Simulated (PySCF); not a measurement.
## Ionisation energy of Cm⁷⁸⁺ by level of theory

Cm⁷⁸⁺ [Ar] (1S) → Cm⁷⁹⁺ [Ne] 3s2 3p5 (2P), as a difference of total energies. Computed with PySCF 2.14 in an even-tempered Gaussian basis (16 s from 28 bohr⁻², ratio 2.5; 13 p from 37 bohr⁻², ratio 2.5; 4 d from 140 bohr⁻², ratio 2.7; 4 f from 220 bohr⁻², ratio 2.7), with the spin-free X2C one-electron Hamiltonian (Gaussian nucleus). Correlated levels: outer shells: 1s2 frozen; virtual orbitals above 40 to 60 times the deepest correlated orbital energy dropped. The calculations carry no spin-orbit coupling.

```tsv
method	ionisation energy (eV)
UHF	11128.3
MP2 (outer shells)	11129.7
SCS-MP2 (outer shells)	11129.5
CCSD (outer shells)	11129.7
CCSD(T) (outer shells)	11129.7
```

A first-order spin-orbit estimate (lowest level to lowest level, LS coupling) adds -368.8 eV.

Breit and QED terms and the two-electron picture change are absent.

For comparison: 10760 ± 120 eV (theoretical estimate listed by NIST; NIST Atomic Spectra Database, ionization energies).
